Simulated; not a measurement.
Calculated with an electronic-structure code (gas phase, PBE0-D4/def2-TZVP geometries, no zero-point term in ΔE). CBS: MP2 limit from def2 TZ/QZ plus the TZ coupled-cluster correction, frozen cores. This one scheme is used for every species. DFT in def2-TZVPP. For V outer-core shells are correlated without core-valence functions, which leaves a few kJ/mol of doubt a bond. Scalar relativity is left out up to krypton. One conformer a species, not always the lowest.

`[CH3][V](=[O])([OH])[Cl]` + NH₃ → `[NH2][V](=[O])([OH])[Cl]` + CH₄  (ligand exchange at a V–C bond)

```
                   species  PBE0 energy (Eh)
`[CH3][V](=[O])([OH])[Cl]`       -1594.82103
                       NH₃         -56.51575
`[NH2][V](=[O])([OH])[Cl]`       -1610.89747
                       CH₄         -40.47541
```

(1) Work out ΔE.

(2) What do rigid-rotor, harmonic-oscillator terms from PBE0-D4/def2-TZVP frequencies (298.15 K, 1 bar) make of the CCSD(T)/CBS value? (Estimate.)

Largest T1 diagnostic among the species: 0.033, so the coupled-cluster value is less sure than usual.

## Answers

(1) ΔE = (-1610.89747) + (-40.47541) − (-1594.82103) − (-56.51575) = -0.03610 Eh = -22.7 kcal/mol. CCSD(T)/CBS gives -21.8 kcal/mol.

(2) The calculation gave: ΔZPE = +0.4 kcal/mol, ΔH = -21.6 kcal/mol, ΔS = -15 J/(mol·K), ΔG = -20.5 kcal/mol.

From r2SCAN to r2SCAN0 (25 % exact exchange), in def2-TZVPP and without D4, ΔE moves by +1.8 kcal/mol. At CCSD(T), def2-SVP lies −3.9 kcal/mol from the extrapolated value and def2-TZVPP −0.7 kcal/mol. In def2-TZVPP, CCSD(T) changes the Hartree–Fock value by −4.0 kcal/mol (the triples alone add −2.6 kcal/mol) and MP2 changes it by −9.0 kcal/mol.

Wall-clock times of runs on species here (4 to 9 atoms): PBE0-D4/def2-TZVPP single point (4 runs), 0.25 to 3.6 s each; CCSD(T)/def2-SVP single point (4 runs), 0.2 to 11 s each; PBE0-D4/def2-TZVP relaxation (4 runs), 0.85 to 32 s each; PBE0-D4/def2-TZVP vibrational analysis (4 runs), 1.7 s to 2.2 min each; CCSD(T)/def2-TZVPP single point (4 runs), 0.55 s to 4 min each. They ran on 2 to 4 threads of various AMD EPYC and Intel Xeon processors (where recorded). Some hosts were shared, and the program was a development build.
